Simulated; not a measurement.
Reactions of `CB(O)CO`.

Calculated with an electronic-structure code (gas phase, PBE0-D4/def2-TZVP geometries, no zero-point term in ΔE). CBS: MP2 limit from def2 TZ/QZ plus the TZ coupled-cluster correction, frozen cores. This one scheme is used for every species, atoms too. Open shells (•) are unrestricted, without spin–orbit coupling. Spin–orbit coupling would lower the free atoms: a little for B, C, O. One conformer a species, not always the lowest.

Problem. Order these by ΔE at CCSD(T)/CBS, lowest first. (An estimate is asked.)
A. `CB(O)CO` + H₂O → `OCB(O)O` + CH₄
B. `CB(O)CO` → B• + 2 C• + 7 H• + 2 O•
C. `CB(O)CO` → `[CH2]` (triplet) + `CB(O)O`
D. `CB(O)CO` → `[CH2]` (triplet) + `OBCO`
E. `CB(O)CO` + NH₃ → `NB(O)CO` + CH₄
F. `CB(O)CO` + `N[SiH2]F` → `OCN[SiH2]F` + `CBO`
G. `CB(O)CO` + CH₄ → `CB(C)CO` + H₂O
H. `CB(O)CO` + CH₃SH → `CSB(C)O` + CH₃OH

Solution. A (-35.5 kcal/mol), E (-25.8 kcal/mol), H (-18.8 kcal/mol), F (+8.3 kcal/mol), G (+31.7 kcal/mol), C (+59.9 kcal/mol), D (+113.4 kcal/mol), B (+1139.8 kcal/mol).

Largest T1 diagnostic: 0.014, for B•.

Wall-clock times of runs on species here: PBE0-D4/def2-TZVP vibrational analysis (13 runs), 0.8 s to 4.8 min each. They ran on 2 to 4 threads of various AMD EPYC, Arm Neoverse and Intel Xeon processors (where recorded). Some shared hosts; development build.
